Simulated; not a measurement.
The numbers below are computed, except where a source is named.
Question: Code: a radial shooting solver on a logarithmic mesh with Libxc functionals. Model: scalar-relativistic Kohn-Sham, PBE, spin-unpolarised, spherical densities, point nucleus. Each species is in its NIST ground configuration. Rank Kr, Rn, Ar, Xe, Ne by mean radius of the outermost orbital (bohr), largest first.

Answer: Rn 2.48, Xe 2.31, Kr 1.95, Ar 1.66, Ne 0.982.

Timing: 10 timed runs behind this took 0.05 to 0.17 s of wall time each (median 0.09 s), on one thread (processor not recorded).
